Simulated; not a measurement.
Dispersion coefficients C6 (hartree bohr^6) between ground-configuration atoms and ions, from the Casimir-Polder integral (3/pi) of alpha_A(iw) alpha_B(iw). All-electron calculation, scalar-relativistic Kohn-Sham, LDA (Slater exchange, Perdew-Wang correlation), spin-unpolarised, spherical densities, finite nucleus; Fermi nuclear charge, rms radius of each element as measured or else 0.836 A^(1/3) + 0.57 fm. Program: a radial shooting solver on a logarithmic mesh with Libxc functionals. Response by self-consistent Sternheimer equations with the Hartree and adiabatic LDA kernel, the relativistic mass of each level held fixed and spin-orbit coupling left out. For heavy and open-shell atoms this level of theory can miss by tens of per cent.

C6        Ba     Pa+     K2+       C+     S2+      Li+      Db      Be3+    Al+
Ba      4453
Pa+     2087    1094
K2+    154.1   98.87   13.70
C+     200.0   118.1   13.38    14.60
S2+    254.5   154.2   18.44    19.60   26.51
Li+    9.225   6.336   1.034   0.9024   1.273  0.09112
Db      1982    1050   97.86    115.4   151.2    6.341    1010
Be3+  0.9267  0.6682  0.1200  0.09661  0.1390  0.01214  0.6758  0.001913
Al+    653.5   353.4   32.46    39.14   51.14    2.022   340.0    0.2081  115.9

Static polarisabilities (bohr^3): Ba ([Xe] 6s2) 238.6, Pa+ ([Rn] 5f2 7s2) 82.58, K2+ ([Ne] 3s2 3p5) 4.005, C+ ([He] 2s2 2p1) 6.029, S2+ ([Ne] 3s2 3p2) 7.305, Li+ ([He]) 0.2150, Db ([Rn] 5f14 6d3 7s2) 80.23, Be3+ (1s1) 0.02005, Al+ ([Ne] 3s2) 23.31. The combination rule 2 Ca Cb / ((alpha_b/alpha_a) Ca + (alpha_a/alpha_b) Cb) gives 114.1 for Pa+-C+, against 118.1 from the integral.

Time and hardware: 9 timed runs behind this needed 0.07 to 1.5 s of wall time each (median 0.3 s), on one thread (processor not recorded).
